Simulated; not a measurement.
Born–Oppenheimer molecular dynamics of C2H2AlCl (6 atoms, charge 0, multiplicity 1). It goes on from the last frame of an earlier run, with new velocities.

Level of theory: UKS B3LYP/STO-3G.

- ensemble: NVT, Langevin thermostat
- time step: 3 fs
- steps asked: 100
- set temperature: 2000 K
- friction: 0.05 /fs
- seed: 49845

First frame:

```xyz
6
Properties=species:S:1:pos:R:3
Cl -0.667 -2.474 0.092
C -0.478 -0.683 0.126
C 0.859 -0.085 0.105
Al -0.478 1.147 -0.217
H 1.881 -0.516 0.304
H -1.120 2.449 -0.626
```

**Question.** What does the run give?

**Answer.** All steps were run.

```
steps done                                               : 100
time covered                                             : 300 fs
mean temperature over the second half                    : 1921 K
spread of the potential energy over the second half      : 56.4 meV per atom
mean potential energy of the second half above the start : 1044.6 meV per atom
```

A step of 3 fs is long for free X–H stretches (periods near 10 fs) and can bias their spread and the temperature. A run of 0.3 ps of so small a system gives no equilibrium averages. Limits of this set-up: minimal basis.

**Question.** What happens to the structure?

**Answer.** Parted: C2–Al4 1.86 → 2.75 Å, C3–H5 1.13 → 5.52 Å. It ends as C2HAlCl + H. Pairs count as bonded within 1.25 times the sum of covalent radii (0.12 Å more for H–H). This is one draw of velocities; another would differ in detail.

**Question.** How do temperature and energy run in time?

**Answer.** 
```json
{"time (fs)": "0.0", "T (K)": "1667", "potential energy less start (eV)": "0.000"}
{"time (fs)": "9.0", "T (K)": "1436", "potential energy less start (eV)": "1.127"}
{"time (fs)": "18.0", "T (K)": "1114", "potential energy less start (eV)": "0.617"}
{"time (fs)": "27.0", "T (K)": "1704", "potential energy less start (eV)": "1.215"}
{"time (fs)": "36.0", "T (K)": "6526", "potential energy less start (eV)": "4.312"}
{"time (fs)": "45.0", "T (K)": "2522", "potential energy less start (eV)": "5.721"}
{"time (fs)": "54.0", "T (K)": "2522", "potential energy less start (eV)": "6.608"}
{"time (fs)": "63.0", "T (K)": "997", "potential energy less start (eV)": "7.355"}
{"time (fs)": "72.0", "T (K)": "2326", "potential energy less start (eV)": "6.982"}
{"time (fs)": "81.0", "T (K)": "1784", "potential energy less start (eV)": "6.543"}
{"time (fs)": "90.0", "T (K)": "2013", "potential energy less start (eV)": "6.239"}
{"time (fs)": "99.0", "T (K)": "1664", "potential energy less start (eV)": "6.061"}
{"time (fs)": "108.0", "T (K)": "1901", "potential energy less start (eV)": "6.912"}
{"time (fs)": "117.0", "T (K)": "1380", "potential energy less start (eV)": "7.627"}
{"time (fs)": "126.0", "T (K)": "1505", "potential energy less start (eV)": "7.451"}
{"time (fs)": "135.0", "T (K)": "2646", "potential energy less start (eV)": "6.722"}
{"time (fs)": "144.0", "T (K)": "1426", "potential energy less start (eV)": "6.425"}
{"time (fs)": "153.0", "T (K)": "864", "potential energy less start (eV)": "6.624"}
{"time (fs)": "162.0", "T (K)": "1386", "potential energy less start (eV)": "6.513"}
{"time (fs)": "171.0", "T (K)": "943", "potential energy less start (eV)": "6.357"}
{"time (fs)": "180.0", "T (K)": "966", "potential energy less start (eV)": "6.819"}
{"time (fs)": "189.0", "T (K)": "1418", "potential energy less start (eV)": "6.631"}
{"time (fs)": "198.0", "T (K)": "2050", "potential energy less start (eV)": "6.337"}
{"time (fs)": "207.0", "T (K)": "2695", "potential energy less start (eV)": "6.481"}
{"time (fs)": "216.0", "T (K)": "2726", "potential energy less start (eV)": "6.536"}
{"time (fs)": "225.0", "T (K)": "3387", "potential energy less start (eV)": "6.231"}
{"time (fs)": "234.0", "T (K)": "2192", "potential energy less start (eV)": "6.298"}
{"time (fs)": "243.0", "T (K)": "1839", "potential energy less start (eV)": "6.390"}
{"time (fs)": "252.0", "T (K)": "2377", "potential energy less start (eV)": "5.647"}
{"time (fs)": "261.0", "T (K)": "1402", "potential energy less start (eV)": "6.012"}
{"time (fs)": "270.0", "T (K)": "1481", "potential energy less start (eV)": "5.653"}
{"time (fs)": "279.0", "T (K)": "2824", "potential energy less start (eV)": "6.279"}
{"time (fs)": "288.0", "T (K)": "2469", "potential energy less start (eV)": "6.897"}
{"time (fs)": "297.0", "T (K)": "3055", "potential energy less start (eV)": "5.534"}
```

The run took 2.7 min on 1 CPU thread of a shared host.
